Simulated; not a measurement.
cis-[CoCl2(en)2]+ (C₄H₁₆Cl₂CoN₄⁺), 27 atoms. Hardware: 2 threads of AMD EPYC 7R13 on a shared host and a share (18 GiB) of an NVIDIA H100 80GB HBM3.

Correlated methods freeze 23 core orbitals; core or outer-core shells of Co are correlated, in sets that lack core-valence functions. Single mean-field runs in def2-TZVP are fitted with def2-universal-jkfit.

Q: How many basis functions does each of these runs have, and roughly what does it cost? PBE-D4/def2-SVP, charge 1 singlet, relaxation, 6 steps; CAM-B3LYP-D4/def2-TZVP, charge 1 singlet, energy, from earlier orbitals; PBE-D4/def2-SVP, charge 1 singlet, energy, from earlier orbitals; CCSD(T)/def2-SVP, charge 1 singlet, energy, from earlier orbitals; PBE-D4/def2-TZVP, charge 1 singlet, energy and forces, from earlier orbitals; PBE0-D4/def2-SVP, charge 1 singlet, energy, from earlier orbitals; r2SCAN-D4/def2-TZVP, charge 1 singlet, energy, from earlier orbitals; HF/STO-3G, charge 1 singlet, energy; MP2/def2-TZVP, charge 1 singlet, energy, from earlier orbitals; PBE0-D4/def2-TZVP, charge 1 singlet, energy, from earlier orbitals.

A: Other jobs shared the machine, so times can vary by a factor of up to 3.

```
                                                                         run  functions  fitting or Cholesky vectors  wall time  peak host memory (GiB)
                                         HF/STO-3G, charge 1 singlet, energy         92                         1195      1.9 s                    0.78
            PBE-D4/def2-SVP, charge 1 singlet, energy, from earlier orbitals        259                         3024      3.1 s                    0.94
           PBE0-D4/def2-SVP, charge 1 singlet, energy, from earlier orbitals        259                         3120      3.5 s                    0.97
     CAM-B3LYP-D4/def2-TZVP, charge 1 singlet, energy, from earlier orbitals        463                         1416      3.8 s                    0.99
        r2SCAN-D4/def2-TZVP, charge 1 singlet, energy, from earlier orbitals        463                         1416      3.9 s                       1
PBE-D4/def2-TZVP, charge 1 singlet, energy and forces, from earlier orbitals        463                         1416        4 s                       1
          PBE0-D4/def2-TZVP, charge 1 singlet, energy, from earlier orbitals        463                         1416        4 s                    0.98
              MP2/def2-TZVP, charge 1 singlet, energy, from earlier orbitals        463                         3263        8 s                     1.1
                      PBE-D4/def2-SVP, charge 1 singlet, relaxation, 6 steps        259                         3024       19 s                    0.96
           CCSD(T)/def2-SVP, charge 1 singlet, energy, from earlier orbitals        259                         2651       22 s                     1.6
```
